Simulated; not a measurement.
The livermorium ion Lv0.75+, 115.25 electrons, occupied as [Rn] 5f14 6d10 7s2 7p3.25 (fractional occupations, a model configuration).

All-electron calculation, scalar-relativistic Kohn-Sham, BLYP, spin-unpolarised, spherical densities, finite nucleus; Fermi nuclear charge, rms radius 6.12 fm (estimated from 0.836 A^(1/3) + 0.57 fm). Program: a radial shooting solver on a logarithmic mesh with Libxc functionals.

Energy parts (Ry):
| part | energy |
|---|---|
| total | -103293.5004 |
| kinetic | 141438.5883 |
| electron-nucleus | -279430.5218 |
| Hartree | 36163.3584 |
| exchange-correlation | -1464.9254 |

Orbitals (lengths in bohr, moments of r in powers of bohr):
1s: occ. 2; eigenvalue (Ry) -15582.95; <r> 0.009132; <r^4> 4.917e-08
2s: occ. 2; eigenvalue (Ry) -3231.929; <r> 0.03842; <r^4> 5.822e-06
2p: occ. 6; eigenvalue (Ry) -2361.108; <r> 0.03966; <r^4> 7.697e-06
3s: occ. 2; eigenvalue (Ry) -874.7267; <r> 0.1009; <r^4> 0.0002096
3p: occ. 6; eigenvalue (Ry) -643.6482; <r> 0.1118; <r^4> 0.0003325
3d: occ. 10; eigenvalue (Ry) -513.8958; <r> 0.1037; <r^4> 0.0002725
4s: occ. 2; eigenvalue (Ry) -255.2920; <r> 0.2150; <r^4> 0.003890
4p: occ. 6; eigenvalue (Ry) -180.6646; <r> 0.2447; <r^4> 0.006665
4d: occ. 10; eigenvalue (Ry) -131.3972; <r> 0.2530; <r^4> 0.008141
4f: occ. 14; eigenvalue (Ry) -87.06401; <r> 0.2392; <r^4> 0.007225
5s: occ. 2; eigenvalue (Ry) -69.42211; <r> 0.4216; <r^4> 0.05460
5p: occ. 6; eigenvalue (Ry) -44.33717; <r> 0.4927; <r^4> 0.1038
5d: occ. 10; eigenvalue (Ry) -26.12894; <r> 0.5530; <r^4> 0.1735
6s: occ. 2; eigenvalue (Ry) -14.45598; <r> 0.8411; <r^4> 0.8581
5f: occ. 14; eigenvalue (Ry) -9.65828; <r> 0.6400; <r^4> 0.3602
6p: occ. 6; eigenvalue (Ry) -7.35227; <r> 1.050; <r^4> 2.155
6d: occ. 10; eigenvalue (Ry) -2.35207; <r> 1.403; <r^4> 7.892
7s: occ. 2; eigenvalue (Ry) -1.98414; <r> 1.943; <r^4> 26.21
7p: occ. 3.25; eigenvalue (Ry) -0.74575; <r> 2.891; <r^4> 141.2

The highest occupied level is 7p at -10.146 eV. The density falls to 0.001 e/bohr^3 at r = 4.63 bohr. Summed over all electrons, <r^2> = 85.13 bohr^2, which gives a Langevin (diamagnetic) susceptibility term of -67.4 x 10^-6 cm^3/mol.

The calculation behind this took 0.19 s on one thread (processor not recorded).
